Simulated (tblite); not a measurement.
C6H7NS.
SMILES with atom numbers: `[SH:1][CH2:2][c:3]1[cH:4][cH:5][n:6][cH:7][cH:8]1` (hydrogens: H9 on S1; H10, H11 on C2; H12 on C4; H13 on C5; H14 on C7; H15 on C8)

Computed with GFN2-xTB (tblite), gas phase: Langevin dynamics at 200 K from the optimised GFN2-xTB geometry, time step 0.5 fs, friction 0.01 fs⁻¹, 2000 steps.

Start geometry:
```
atom  x, y, z in Å
S1      2.761    0.435    0.805
C2      1.698    0.304   -0.691
C3      0.271    0.113   -0.303
C4     -0.512    1.190    0.099
C5     -1.821    0.955    0.483
N6     -2.374   -0.246    0.489
C7     -1.631   -1.271    0.111
C8     -0.310   -1.151   -0.290
H9      2.417   -0.743    1.322
H10     1.850    1.247   -1.214
H11     2.074   -0.520   -1.297
H12    -0.101    2.188    0.116
H13    -2.462    1.766    0.802
H14    -2.120   -2.236    0.132
H15     0.256   -2.022   -0.588
```

The statistics below take the 31 frames saved every 25 fs from 250 to 1000 fs; their kinetic temperature (all 3N coordinates) averages 218 K.

Q: Give the mean, spread and extremes of the bond lengths.

A: 
```
  bond  start (Å)  mean (Å)  standard deviation (Å)  shortest (Å)  longest (Å)
 S1–C2      1.840     1.846                   0.041         1.754        1.919
 C2–C3      1.491     1.495                   0.028         1.430        1.547
 C3–C4      1.391     1.401                   0.025         1.347        1.456
 C4–C5      1.385     1.376                   0.024         1.334        1.445
 C5–N6      1.322     1.327                   0.019         1.292        1.375
 N6–C7      1.321     1.318                   0.018         1.279        1.349
 C7–C8      1.386     1.398                   0.024         1.356        1.450
 C3–C8      1.391     1.388                   0.022         1.344        1.431
 S1–H9      1.332     1.335                   0.030         1.263        1.387
C2–H10      1.089     1.089                   0.018         1.058        1.132
C2–H11      1.090     1.091                   0.027         1.027        1.139
C4–H12      1.079     1.084                   0.036         1.024        1.161
C5–H13      1.082     1.086                   0.026         1.040        1.136
C7–H14      1.082     1.083                   0.024         1.041        1.127
C8–H15      1.080     1.087                   0.031         1.039        1.174
```

Q: How far does each atom move about its mean position (frames aligned on the start, all atoms weighted alike), and what rms force does it feel?

A: 
| atom | rms displacement (Å) | rms force (eV/Å) |
| --- | --- | --- |
| S1 | 0.22 | 1.03 |
| C2 | 0.08 | 1.49 |
| C3 | 0.07 | 1.63 |
| C4 | 0.10 | 2.09 |
| C5 | 0.10 | 1.60 |
| N6 | 0.08 | 1.40 |
| C7 | 0.09 | 1.69 |
| C8 | 0.10 | 1.79 |
| H9 | 0.43 | 0.69 |
| H10 | 0.23 | 0.64 |
| H11 | 0.20 | 0.91 |
| H12 | 0.19 | 1.20 |
| H13 | 0.19 | 0.94 |
| H14 | 0.17 | 0.91 |
| H15 | 0.19 | 1.02 |

The displacements run from 0.07 to 0.43 Å, the largest at H9.

Q: Follow the torsion S1–C2–C3–C4 through every second one of these frames.

A: 
```
t (fs)  S1–C2–C3–C4 (°)
   250               73
   300               71
   350               61
   400               52
   450               51
   500               67
   550               62
   600               71
   650               89
   700               95
   750               89
   800               95
   850               84
   900               78
   950               67
  1000               68
```

Largest departure from the start value over all these frames: S1–C2–C3–C4 29° (start 80°).

Q: How widely does the potential energy scatter, against a harmonic estimate?

A: Mean 0.38 eV above the start, standard deviation 0.101 eV, range 0.19 to 0.67 eV. For 39 classical harmonic modes at 200 K the canonical values are 39kT/2 = 0.34 eV and kT·√(39/2) = 0.076 eV.

The run is classical and short, so these are rough statistics of one trajectory.

What follows is the cost of the whole dynamics run. On one thread of an Intel Xeon at 2.50 GHz (shared host), this took 34 s wall and 0.18 GiB of memory at its peak.
